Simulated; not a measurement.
Species: Tb2+. Configuration: [Xe] 4f9.

Calculated with a radial shooting solver on a logarithmic mesh with Libxc functionals: Dirac Kohn-Sham, BLYP, spin-unpolarised, spherical densities, finite nucleus; open shells fill j = l - 1/2 first; Fermi nuclear charge, rms radius 5.06 fm.

Energy parts (eV):
| part | energy |
|---|---|
| total | -318868.11 |
| kinetic | 348693.06 |
| electron-nucleus | -784050.45 |
| Hartree | 123503.74 |
| exchange-correlation | -7014.46 |

Orbitals (lengths in bohr, moments of r in powers of bohr):
orbital  occ.  eigenvalue (eV)      <r>  small-component weight
1s1/2       2        -51815.03  0.02151                5.88e-02
2s1/2       2        -8596.259  0.09096                1.30e-02
2p1/2       2        -8170.870  0.07589                1.31e-02
2p3/2       4        -7424.013  0.08283                1.21e-02
3s1/2       2        -1916.620   0.2390                4.14e-03
3p1/2       2        -1731.438   0.2286                4.08e-03
3p3/2       4        -1577.284   0.2418                3.81e-03
3d3/2       4        -1257.851   0.2141                3.69e-03
3d5/2       6        -1224.212   0.2182                3.61e-03
4s1/2       2        -390.1862   0.5415                1.32e-03
4p1/2       2        -317.6312   0.5528                1.24e-03
4p3/2       4        -283.2956   0.5831                1.14e-03
4d3/2       4        -163.7669   0.6180                9.70e-04
4d5/2       6        -157.5693   0.6288                9.43e-04
4f5/2       6         -16.9838   0.8887                5.37e-04
4f7/2       3         -16.1987   0.9068                5.24e-04
5s1/2       2         -61.1265    1.326                2.71e-04
5p1/2       2         -41.6099    1.495                2.12e-04
5p3/2       4         -37.1928    1.597                1.86e-04

The highest occupied level is 4f7/2 at -16.199 eV. The density falls to 0.001 e/bohr^3 at r = 3.45 bohr. For comparison, the ionisation energy in NIST's Atomic Spectra Database is 21.82 eV (semi-empirical). In exact Kohn-Sham theory the highest level is minus the ionisation energy, but local and semilocal functionals leave it too shallow, through self-interaction and a potential that decays too fast; potentials with the right tail come closer.

Beside tabulated values, note that spin-unpolarised runs miss the spin-polarisation part of the exchange energy of open shells.

The calculation behind this took 0.18 s of wall time on one thread (processor not recorded).
